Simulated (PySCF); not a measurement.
Caution: the unrestricted state is spin-contaminated.

Species: [V(OH)2] (charge 0, multiplicity 2).

**Question.** What charge on the central atom (Mulliken), mean distance from the central atom to its bonded neighbours and highest occupied spin orbital does TPSSh-D3(BJ)/def2-TZVP // r2SCAN-D4/def2-SVP (PySCF) give?

**Answer.** 
```json
{
 "charge on the central atom (Mulliken)": "0.92 e",
 "mean_distance_from_the_central_atom_to_its_bonded_neighbours": "1.755 Å",
 "highest_occupied_spin_orbital": "-4.44 eV"
}
```
